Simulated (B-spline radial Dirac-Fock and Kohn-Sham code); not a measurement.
## How the binding energies of Rn¹⁰⁺ add up

System: Rn¹⁰⁺ in the configuration [Xe] 4f14 5d8; nuclear rms radius 5.6915 fm (A = 222).

Calculated with a radial finite-basis atomic code, using multi-electron Dirac-Fock with separately optimised hole states, Breit and Lamb-shift corrections added in first order. No correlation. Energies are counted from the vacuum level. Subshells whose hole state is unreliable or did not converge are left out.

All terms are in eV, carry their sign (relaxation lowers the binding energy) and add up to the binding energy; ⟨r⟩ is the mean radius of the orbital in the initial state.

```
  subshell  −ε (Koopmans)  relaxation    Breit  self-energy  vacuum polarisation  binding energy  ⟨r⟩ (bohr)
    K (1s)        99235.9      -93.75  -379.95      -261.12                59.33         98560.4       0.015
   L1 (2s)        18354.2      -54.34   -45.49       -40.84                 8.84         18222.4       0.062
L2 (2p1/2)        17634.2      -59.66   -75.25        -2.33                 0.78         17497.7       0.051
L3 (2p3/2)        14879.5      -54.79   -42.21        -3.58                -0.28         14778.7       0.060
   M1 (3s)         4693.6      -28.61    -8.72        -9.56                 2.04          4648.7       0.162
M2 (3p1/2)         4369.0      -30.00   -14.83        -0.78                 0.20          4323.5       0.153
M3 (3p3/2)         3738.5      -27.34    -7.71        -0.93                -0.08          3702.5       0.170
   N1 (4s)         1276.6      -10.43    -1.91        -2.47                 0.53          1262.3       0.356
N2 (4p1/2)         1132.6      -10.49    -3.33        -0.16                 0.05          1118.7       0.356
N3 (4p3/2)          972.0       -9.08    -1.49        -0.20                -0.03           961.2       0.390
N6 (4f5/2)          402.5       -9.14     0.07         0.14                -0.02           393.5       0.402
N7 (4f7/2)          395.3       -8.92     0.29         0.11                -0.02           386.7       0.407
   O1 (5s)          375.4       -1.92    -0.40        -0.57                 0.12           372.7       0.768
O2 (5p1/2)          320.0       -1.76    -0.66        -0.03                 0.01           317.5       0.804
O3 (5p3/2)          285.0       -1.39    -0.26        -0.03                -0.01           283.3       0.875
 O4,5 (5d)          199.3       -1.00    -0.06         0.03                -0.01           198.2       1.012
```

For the deepest level, K (1s), the Breit terms make up -0.385 % of the binding energy, QED -0.205 % and orbital relaxation -0.095 %.

Spin-orbit splittings: 2p 2719.1 eV, 3p 621.1 eV, 4p 157.5 eV, 4f 6.82 eV, 5p 34.25 eV.

Going to the tabulated ground configuration of the next ion removes an electron from O4,5 (5d), computed at 198.2 eV. NIST lists 195 ± 2.4 eV as the ionisation energy of this species (theoretical), -3.24 eV from the computed value. Where a p, d or f shell is open in either ion the computed value averages over both j values and all terms, while the table refers to the lowest levels; that difference holds spin-orbit splitting (largest in heavy or highly charged ions), term energies where several electrons share open shells, and correlation, and it can reach 10 % or more.
